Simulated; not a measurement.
Correlation energies from several functionals, in hartree. Species: Rg [Rn] 5f14 6d10 7s1; Mg [Ne] 3s2. Method: non-relativistic Kohn-Sham, PBE, spin-polarised, spherical densities, point nucleus; computed with a radial shooting solver on a logarithmic mesh with Libxc functionals. Every spin shell is full or empty, so the densities are truly spherical. Functionals are evaluated on that one density, not self-consistently.

functional	Rg	Mg
PW92	-12.087	-0.88764
VWN5	-12.133	-0.89176
Wigner	-6.0209	-0.60477
PBEsol	-8.1628	-0.48341
LYP	-6.1981	-0.46060
PW91	-7.8488	-0.44865
AM05	-11.469	-0.79815
OP (B88)	-6.1180	-0.44382
TPSS	-7.3429	-0.41362
SCAN	-7.4014	-0.41072
r2SCAN	-7.4001	-0.41384
B95	-9.1889	-0.46904

Timing: of two timed runs behind this, the shorter needed 0.14 s of wall time and the longer 0.41 s, on one thread (processor not recorded).
